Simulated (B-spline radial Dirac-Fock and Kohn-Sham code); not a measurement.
## Core and valence levels of Bk⁸⁸⁺

System: the Bk⁸⁸⁺ ion, configuration [He] 2s2 2p5; nuclear rms radius 5.8153 fm (A = 247).

Input of the calculation (task.json; shells as n, l, electrons):

```json
{"items": [{
  "Z": 97,
  "q": 88,
  "cfg": [[1, 0, 2], [2, 0, 2], [2, 1, 5]],
  "A": 247,
  "rrms": 5.8153,
  "do": ["binding"]
}]}
```

Run with: `python xray_run.py task.json out`

The computed values come from a radial B-spline solver: relaxed Dirac-Fock hole states (ΔSCF) with Breit and QED corrections and a finite nucleus. Correlation and solid-state effects are left out. Energies are counted from the vacuum level.

All terms are in eV, carry their sign (relaxation lowers the binding energy) and add up to the binding energy; ⟨r⟩ is the mean radius of the orbital in the initial state.

```
subshell  −ε (Koopmans)  relaxation    Breit  self-energy  vacuum polarisation  binding energy  ⟨r⟩ (bohr)
      1s       142744.9      -26.20  -530.42      -428.32               115.80        141875.8       0.013
      2s        34798.0       -2.92   -65.06       -76.13                19.93         34673.8       0.051
      2p        30656.2       -3.37   -69.88        -9.26                 0.86         30574.6       0.051
```

For the deepest level, K (1s), the Breit terms make up -0.374 % of the binding energy, QED -0.220 % and orbital relaxation -0.018 %.

Going to the tabulated ground configuration of the next ion removes an electron from L2,3 (2p), computed at 30574.6 eV. NIST lists 28800 ± 300 eV as the ionisation energy of this species (theoretical), -1774.59 eV from the computed value. Where a p, d or f shell is open in either ion the computed value averages over both j values and all terms, while the table refers to the lowest levels; that difference holds spin-orbit splitting (largest in heavy or highly charged ions), term energies where several electrons share open shells, and correlation, and it can reach 10 % or more.
